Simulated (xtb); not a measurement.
A geometry relaxed with GFN2-xTB run with xtb, charge 0, multiplicity 1:

```xyz
11

C      1.3671     0.5174    -0.0043
O      0.4626    -0.2386     0.7620
C     -0.5840    -0.8354     0.0173
N     -1.6143     0.0485    -0.4485
H      2.1644     0.8204     0.6715
H      0.8999     1.4153    -0.4283
H      1.7875    -0.0820    -0.8216
H     -0.1682    -1.3638    -0.8541
H     -1.0345    -1.5598     0.7016
H     -1.2491     0.7286    -1.1056
H     -2.0315     0.5493     0.3280
```

### Question
Write the SMILES and the bond lengths and angles.

### Answer
`COCN`
Bonds (Å): C1–O2 1.406, C1–H5 1.088, C1–H6 1.097, C1–H7 1.097, O2–C3 1.416, C3–N4 1.435, C3–H8 1.101, C3–H9 1.094, N4–H10 1.014, N4–H11 1.014. Bond angles (°): O2–C1–H5 106.4, O2–C1–H6 112.1, O2–C1–H7 111.0, H5–C1–H6 108.9, H5–C1–H7 109.5, H6–C1–H7 108.8, C1–O2–C3 114.5, O2–C3–N4 116.2, O2–C3–H8 109.8, O2–C3–H9 104.7, N4–C3–H8 108.1, N4–C3–H9 108.4, H8–C3–H9 109.5, C3–N4–H10 111.4, C3–N4–H11 110.6, H10–N4–H11 108.3.
